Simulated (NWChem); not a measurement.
|  | SMILES | formula | geometry optimised at |
|---|---|---|---|
| A | [NH3]->[AgH] | AgNH4 | PBE0/def2-SVP |
| B | [SiH3]O[TeH] | SiH4TeO | PBE0/def2-SVP |
| C | ClB(Cl)I | BICl2 | PBE0/def2-SVP |
| D | ClB(Cl)F | BCl2F | PBE0/def2-SVP |

Q: Rank by vertical ionisation energy (ΔSCF), lowest first, as NWChem gives it at PBE/def2-SVP; def2 core potentials past Kr. Flexible species stand in one conformer each, which need not be the lowest.

A: A (8.22 eV), B (8.52 eV), C (9.70 eV), D (11.35 eV)
